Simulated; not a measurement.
Input:

```yaml
crystal:
  periodic: [false, false, false]
  atoms:
    - { symbol: Si, position_ang: [0.0, 0.0, 0.0] }
    - { symbol: O, position_ang: [0.0, 0.0, 2.03] }
    - { symbol: Si, position_ang: [-1.3147, -0.4067, 2.9936] }
    - { symbol: H, position_ang: [-2.239, -1.2403, 2.2304] }
    - { symbol: H, position_ang: [-0.8506, -1.1432, 4.1657] }
    - { symbol: H, position_ang: [-1.9987, 0.8095, 3.4233] }
    - { symbol: F, position_ang: [1.4994, 0.0, -0.5295] }
    - { symbol: F, position_ang: [-0.7489, 1.2974, -0.5295] }
    - { symbol: F, position_ang: [-0.7489, -1.2974, -0.5295] }
    - { symbol: F, position_ang: [0.9864, -1.498, 0.596] }
    - { symbol: H, position_ang: [0.6626, -1.0062, 1.6424] }
basis:
  gaussian: { orbitals: def2-SVP }
hamiltonian:
  xc: lda
relax:
  f_tol: 0.15
  max_steps: 25
  restrain:
    - { distance: [0, 9], at: 2.79, k: 30.0 }
    - { distance: [10, 1], at: 2.21, k: 30.0 }
    - { distance: [0, 1], at: 1.68, k: 30.0 }
    - { distance: [10, 9], at: 0.92, k: 30.0 }
```

Command:

```bash
$ dft run input.yaml --threads 4 --pin off --max-ram 5120MiB --backend cpu --events-out ev --progress --plain --runs-dir out
```

Hardware: 4 threads of AMD EPYC 9R45 (Zen 5), with other jobs on the host.

Question: Roughly how long does this run take, and how much memory?

Answer: 5.8 s, with a peak of 0.19 GiB, for 15 ionic steps.
